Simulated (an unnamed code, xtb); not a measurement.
Molecule: CH3Mg, charge 1, multiplicity 1. It need not be the lowest isomer of its formula. SMILES: [CH3][Mg+]

Atoms: Mg1, C2, H3, H4, H5. Bonds: Mg1-C2, C2-H3, C2-H4, C2-H5.

Optimised bond lengths (Å) and angles (degrees) at several levels: GFN1-xTB with xtb; HF/def2-TZVP with the unnamed code; PBE/def2-TZVP with the unnamed code; r2SCAN/def2-TZVP with the unnamed code; B3LYP-D3(BJ)/def2-TZVP with the unnamed code.

```csv
coordinate,GFN1-xTB,HF/def2-TZVP,PBE/def2-TZVP,r2SCAN/def2-TZVP,B3LYP-D3(BJ)/def2-TZVP
Mg1-C2,2.037,2.083,2.084,2.064,2.082
C2-H3,1.091,1.081,1.096,1.090,1.088
Mg1-C2-H3,103.8,107.7,106.3,107.4,106.4
H3-C2-H4,114.5,111.2,112.4,111.4,112.3
```
